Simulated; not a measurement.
Np LIX, configuration [Ar] 3d10 4s2 4p5. All-electron calculation, scalar-relativistic Kohn-Sham, PBE, spin-unpolarised, spherical densities, point nucleus. Program: a radial shooting solver on a logarithmic mesh with Libxc functionals.

Normalised radial functions P(r) = r R(r), r in bohr:

```
   r/bohr * 2p (the largest magnitude, 4.21, reaches the edge; | marks zero)
0.0005383 *
0.0006069 *
0.0006843 *
0.0007654 *
 0.000863 *
 0.000973 |*
 0.001097 |*
 0.001237 |*
 0.001384 |*
  0.00156 |*
 0.001759 |*
 0.001983 | *
 0.002236 | *
 0.002521 | *
  0.00282 |  *
 0.003179 |  *
 0.003585 |   *
 0.004042 |    *
 0.004557 |     *
 0.005097 |      *
 0.005747 |       *
 0.006479 |         *
 0.007306 |           *
 0.008237 |             *
 0.009213 |               *
  0.01039 |                  *
  0.01171 |                     *
  0.01321 |                        *
  0.01489 |                            *
  0.01665 |                                *
  0.01878 |                                    *
  0.02117 |                                        *
  0.02387 |                                            *
  0.02691 |                                               *
  0.03035 |                                                   *
  0.03394 |                                                     *
  0.03827 |                                                      *
  0.04315 |                                                      *
  0.04865 |                                                     *
  0.05485 |                                                  *
  0.06135 |                                              *
  0.06917 |                                        *
  0.07799 |                                  *
  0.08794 |                           *
  0.09915 |                     *
   0.1109 |               *
    0.125 |          *
    0.141 |      *
    0.159 |   *
   0.1792 | *
   0.2005 |*
    0.226 *
   0.2548 *
   0.2873 *
    0.324 *
   0.3653 *
   0.4086 *
   0.4606 *
   0.5194 *
   0.5856 *
   0.6603 *
   0.7385 *
   0.8327 *
   0.9388 *
```

2p: eigenvalue -21852 eV, 0 radial nodes, <r> = 0.0526 bohr, 90 % of the charge inside 0.0861 bohr.

Timing: the calculation behind this needed 0.09 s of wall time on one thread (processor not recorded).
